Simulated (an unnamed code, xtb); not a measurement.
Relative energy of two structures of C2H9AlGeS

Structure I: `[CH3][Al]([SH])[CH2][GeH3]`, a singlet. Structure II: a singlet given by its coordinates. Both are isolated molecules in the gas phase, relaxed with PBE0-D3(BJ)/def2-SVP; the shapes shown needn't be the lowest conformers.

I (Å):

```xyz
14

C     0.3521    1.3069   -0.4641
C    -1.4885   -0.3437   -2.8443
Al   -0.2001   -0.3239   -1.3832
Ge   -0.8582    0.6163   -4.4280
S     0.7099   -2.2588   -0.8800
H     1.1137    1.8320   -1.0671
H     0.7915    1.1242    0.5288
H    -0.4903    2.0073   -0.3418
H     1.5180   -1.7592    0.0809
H    -1.7363   -1.3753   -3.1441
H    -2.4264    0.1462   -2.5281
H     0.4772    0.0174   -4.9184
H    -0.6132    2.0999   -4.0800
H    -1.8774    0.5470   -5.5834
```

II (Å):

```yaml
atoms:
  - { symbol: C, position_ang: [0.2998, 0.8058, 0.5897] }
  - { symbol: C, position_ang: [1.7114, -0.2728, -2.2969] }
  - { symbol: Al, position_ang: [0.1743, -0.2310, -1.0699] }
  - { symbol: Ge, position_ang: [-1.7816, -1.5803, -1.7424] }
  - { symbol: S, position_ang: [0.8586, 1.2252, -3.0190] }
  - { symbol: H, position_ang: [0.3688, 0.1328, 1.4617] }
  - { symbol: H, position_ang: [-0.5903, 1.4364, 0.7466] }
  - { symbol: H, position_ang: [1.1881, 1.4584, 0.6145] }
  - { symbol: H, position_ang: [-3.1298, -0.8477, -1.5533] }
  - { symbol: H, position_ang: [-1.9058, -2.8988, -0.9409] }
  - { symbol: H, position_ang: [-1.7182, -1.9976, -3.2308] }
  - { symbol: H, position_ang: [1.7078, -1.0182, -3.1045] }
  - { symbol: H, position_ang: [2.7470, -0.0209, -2.0341] }
  - { symbol: H, position_ang: [1.3690, 2.1424, -2.1668] }
```

Close contacts (Å): C1–Al3 1.96, C2–Al3 1.97, C2–S5 1.87, Al3–Ge4 2.47, Al3–S5 2.53, C1–H6 1.10, C1–H7 1.10, C1–H8 1.10, C2–H12 1.10, C2–H13 1.10, Ge4–H9 1.55, Ge4–H10 1.55, Ge4–H11 1.55, S5–H14 1.35.

Estimate which is lower in electronic energy at CCSD(T)/def2-SVP + ΔMP2/def2-TZVPP, and by roughly how much.

The CCSD(T)/def2-SVP + ΔMP2/def2-TZVPP calculation puts structure I lower, by 29.5 kcal/mol.

How the difference moves with the method:

```json
{"level": "PBE0-D3(BJ)/def2-SVP", "geometry": "PBE0-D3(BJ)/def2-SVP", "E(II) − E(I) (kcal/mol)": "+28.2", "departure from the last row (kcal/mol)": "−1.3", "job, with rough time for the two": "optimisation, 2.9 min"}
{"level": "HF/def2-SVP", "geometry": "PBE0-D3(BJ)/def2-SVP", "E(II) − E(I) (kcal/mol)": "+35.5", "departure from the last row (kcal/mol)": "+6.0", "job, with rough time for the two": "part of the CCSD(T) run"}
{"level": "MP2/def2-SVP", "geometry": "PBE0-D3(BJ)/def2-SVP", "E(II) − E(I) (kcal/mol)": "+32.5", "departure from the last row (kcal/mol)": "+3.0", "job, with rough time for the two": "part of the CCSD(T) run"}
{"level": "CCSD(T)/def2-SVP", "geometry": "PBE0-D3(BJ)/def2-SVP", "E(II) − E(I) (kcal/mol)": "+30.3", "departure from the last row (kcal/mol)": "+0.8", "job, with rough time for the two": "single point"}
{"level": "CCSD(T)/def2-SVP + ΔMP2/def2-TZVPP", "geometry": "PBE0-D3(BJ)/def2-SVP", "E(II) − E(I) (kcal/mol)": "+29.5", "departure from the last row (kcal/mol)": "", "job, with rough time for the two": "single point, 46 s"}
```

The levels shown agree on the order. The largest departure from CCSD(T)/def2-SVP + ΔMP2/def2-TZVPP is that of HF/def2-SVP, 6.0 kcal/mol. A small imaginary or near-zero mode remains, so no thermal terms are given. Levels run at GFN2-xTB geometries aren't shown. The last row adds to CCSD(T) the change of the MP2 difference between the two basis sets, here −0.8 kcal/mol.

The correlated steps freeze 21 core orbitals; the filled d shell of Ge is correlated, in a basis made for valence electrons. Run with the unnamed code, xtb 6.7.1; the last row on 2 threads of Intel(R) Xeon(R) 6975P-C (Granite Rapids) on a shared host.
